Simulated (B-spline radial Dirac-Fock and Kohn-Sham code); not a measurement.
## Rf⁵⁺: input and output of one calculation

ΔSCF core binding energies without Breit or QED terms, calculated with a radial finite-basis atomic code. Keys: rel is the Hamiltonian (dirac, or spin-free x2c and nr, where L3 and M5 stand for the whole 2p and 3d shells), method is hf or an exchange,correlation pair (spin-unpolarised, also for the hole states), nuc the nuclear model, radius_factor scales its radius, rmax is the box in bohr, h the logarithmic mesh step, order the B-spline order, points the quadrature points per cell, c_factor scales the speed of light, and damp, ndamp, maxit and tol steer the iteration. The run stops when the commutator error falls below 10·tol·max(1, Z/10), or the numerical noise floor, and the energy has settled to about 1e-8 Ha; the virial ratio is −V/T.

Input (task.json):

```json
{"items": [{"Z": 104, "q": 5, "cfg": [[1, 0, 2], [2, 0, 2], [2, 1, 6], [3, 0, 2], [3, 1, 6], [3, 2, 10], [4, 0, 2], [4, 1, 6], [4, 2, 10], [4, 3, 14], [5, 0, 2], [5, 1, 6], [5, 2, 10], [5, 3, 13], [6, 0, 2], [6, 1, 6]], "A": 267, "rrms": 5.9532, "do": "settings", "holes": ["K", "L3", "M5"],
  "settings": [{"rel": "dirac", "method": "hf", "nuc": "gauss", "radius_factor": 1.0, "rmax": 45.0, "h": 0.3, "order": 8, "points": 10, "c_factor": 1.0, "maxit": 60, "damp": 0.5, "ndamp": 3, "tol": 1e-08}]}]}
```

Command: `python xray2_run.py task.json out`

Ground-state iterations:

```
iter   energy (Ha)        error
   1   -38666.35925620  6.20e+00
   2   -38681.32550005  7.74e-01
   3   -38688.15538755  1.89e-01
   4   -38688.48619165  6.96e-02
   5   -38688.52298272  2.15e-02
   6   -38688.52607584  4.67e-03
   7   -38688.52626377  1.84e-03
   8   -38688.52631737  2.81e-04
   9   -38688.52631841  4.74e-06
  10   -38688.52631841  1.09e-06
  11   -38688.52631841  4.54e-08
```

The ground state converged in 11 iterations, with total energy -38688.52632 Ha, virial ratio 1.75437 and highest orbital energy -84.04 eV. ΔSCF binding energies: K (1s) 158019.4 eV, L3 (2p3/2) 23028.4 eV, M5 (3d5/2) 5094.0 eV.
